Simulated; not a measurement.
Reactions of CH$_{6}$Cl$_{2}$Si$_{2}$, SMILES `C[SiH2][SiH](Cl)Cl`.

Gas-phase electronic energies from the program, PBE0-D4/def2-TZVP geometries. CCSD(T)/CBS is the MP2 limit (def2-TZVPP, def2-QZVPP) plus CCSD(T) − MP2 in def2-TZVPP, frozen cores. This one scheme is used for every species. DFT in def2-TZVPP. B3LYP here is the variant with VWN-RPA as its local correlation; programs differ in this. Elements past krypton have def2 core potentials. For Ge, Sb outer-core shells are correlated without core-valence functions, which leaves a few kJ/mol of doubt a bond. Scalar relativity is left out up to krypton. Each species was taken in one conformer, which may not be the lowest.

```csv
reaction,ωB97X-V (kJ/mol),B2PLYP (kJ/mol),B3LYP-D4 (kJ/mol),CCSD(T)/CBS(def2) (kJ/mol)
`C[SiH2][SiH](Cl)Cl` + HCl → `Cl[SiH2][SiH](Cl)Cl` + CH₄,-93,-97,-96,-93
`C[SiH2][SiH](Cl)Cl` + `[F][SbH][SH]` → `C[SiH2][SbH][SH]` + `F[SiH](Cl)Cl`,-121,-129,-121,-134
`C[SiH2][SiH](Cl)Cl` + `C=C[SiH2]S` → `C=C[SiH2]S[SiH](Cl)Cl` + `C[SiH3]`,-67,-65,-69,-70
`C[SiH2][SiH](Cl)Cl` → `C[SiH](Cl)Cl` + `[SiH2]`,234,216,223,223
`C[SiH2][SiH](Cl)Cl` + H₂O → `O[SiH](Cl)Cl` + `C[SiH3]`,-109,-118,-107,-106
`C[SiH2][SiH](Cl)Cl` + `[NH2][GeH3]` → `C[SiH2][NH][GeH3]` + `Cl[SiH2]Cl`,-55,-61,-52,-58
`C[SiH2][SiH](Cl)Cl` + `N[SiH](F)Cl` → `C[SiH2][SiH](F)Cl` + `N[SiH](Cl)Cl`,14,13,14,15
`C[SiH2][SiH](Cl)Cl` + H₂O → `O[SiH2][SiH](Cl)Cl` + CH₄,-85,-91,-89,-82
`C[SiH2][SiH](Cl)Cl` + H–F → `F[SiH2][SiH](Cl)Cl` + CH₄,-124,-131,-126,-119
`C[SiH2][SiH](Cl)Cl` + H–F → `C[SiH2][SiH](F)Cl` + HCl,-38,-42,-38,-33
```

Largest T1 diagnostic: 0.014, for `[F][SbH][SH]`.

Wall-clock times of runs on species here (2 to 13 atoms): CCSD(T)/def2-QZVPP single point (6 runs), 0.75 s to 1.9 min each on 2 threads, plus one NVIDIA H100 GPU for one of the runs; PBE0-D4/def2-TZVP vibrational analysis (20 runs), 0.8 s to 3.6 min each on 2 to 4 threads. They ran on various AMD EPYC, Arm Neoverse and Intel Xeon processors (where recorded). Some hosts and some GPUs were shared, and the program was a development build.
